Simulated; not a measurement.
Results of a calculation; reference values are marked as such.
O V, configuration [He] 2s2.

Code: a radial shooting solver on a logarithmic mesh with Libxc functionals. Model: scalar-relativistic Kohn-Sham, r2SCAN, spin-polarised, spherical densities, finite nucleus; meta-GGA in the generalised Kohn-Sham scheme; Fermi nuclear charge, rms radius 2.6991 fm.

Energy parts (Ry):
total: -136.78163
kinetic: 136.81360
electron-nucleus: -295.24321
Hartree: 33.71809
exchange-correlation: -12.07011

Orbitals (lengths in bohr, moments of r in powers of bohr; <r^-3> diverges for s and p1/2):
orbital  occ.  eigenvalue (Ry)    <r^2>  <1/r>  <r^-3>
1s          2        -46.00067  0.05284  7.670       -
2s          2         -7.58585    1.020  1.556       -

The highest occupied level is 2s at -103.21 eV. For comparison, the ionisation energy in NIST's Atomic Spectra Database is 113.90 eV (measured). In exact Kohn-Sham theory the highest level is minus the ionisation energy, but local and semilocal functionals leave it too shallow, through self-interaction and a potential that decays too fast; potentials with the right tail come closer. The density falls to 0.001 e/bohr^3 at r = 2.13 bohr. Summed over all electrons, <r^2> = 2.146 bohr^2, which gives a Langevin (diamagnetic) susceptibility term of -1.7 x 10^-6 cm^3/mol.

Cost: the calculation behind this took 0.12 s of wall time on one thread (processor not recorded).
